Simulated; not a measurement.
The same path of C₂H₇AlFO (12 atoms, charge 0, multiplicity 2) was run 3 times with different band settings. Lost on the way: Al1–H2, Al1–F12. Made: H2–F12.

Method: UKS PBE0-D4/def2-SVP.

Relaxed end points:

```xyz
12
Properties=species:S:1:pos:R:3
Al -0.275 0.294 0.429
H -0.310 1.875 0.354
C 1.700 0.111 -0.830
H 1.518 -0.964 -0.961
H 1.386 0.741 -1.671
C 2.804 0.559 0.051
H 3.775 0.406 -0.464
H 2.732 1.631 0.286
H 2.832 -0.013 0.989
O -1.375 -0.590 -0.530
H -1.612 -1.509 -0.395
F 0.354 -0.440 1.802
```

```xyz
12
Properties=species:S:1:pos:R:3
Al -0.219 0.313 -0.390
H 0.175 0.978 2.072
C 1.672 -0.013 -0.877
H 1.810 -1.107 -0.796
H 1.779 0.224 -1.951
C 2.720 0.734 -0.057
H 3.751 0.494 -0.369
H 2.607 1.828 -0.146
H 2.648 0.486 1.015
O -1.304 -0.995 -0.662
H -2.256 -0.924 -0.582
F 0.143 0.084 1.805
```

Common settings: movable images 9; climbing image yes; spring 5.0 eV/Å²; optimiser quadratic models (default); iteration limit 60; end points relaxed.

| run | start path | force threshold |
| --- | --- | --- |
| 1 | through a guess of the saddle point | 0.05 eV/Å |
| 2 | through a guess of the saddle point | 0.2 eV/Å |
| 3 | straight line | 0.05 eV/Å |

**Question.** What does each run give, and how far can it be trusted?

**Answer.** Run 1: converged after 28 iterations, highest image 1.555 eV above the first end. A vibrational analysis at the climbing image gives one clearly imaginary mode, 726i cm⁻¹: a first-order saddle point.
Run 2: converged after 15 iterations, highest image 1.566 eV above the first end. The threshold of 0.2 eV/Å is loose, so the images may lie well off the minimum-energy path. The order of the point at the top wasn't checked.
Run 3: converged after 21 iterations, highest image 1.555 eV above the first end. Another band between the same ends (9 images) ends at a top of the same energy, where a vibrational analysis finds 1 clearly imaginary mode.

Wall-clock times: PBE0-D4/def2-SVP relaxation (2 runs, 12 atoms), 30 to 31 s each; PBE0-D4/def2-SVP vibrational analysis, 80 s; PBE0-D4/def2-SVP path search (3 runs, 12 atoms), 4.5 to 7.9 min each. They ran on 4 threads of Arm Neoverse V2. Launch command: `dft run input.yaml --threads 4 --pin off --max-ram 5120MiB --backend cpu --events-out ev --progress --plain --runs-dir out`. The times give a sense of scale, and aren't a controlled comparison. The hosts were shared, and the program was a development build.
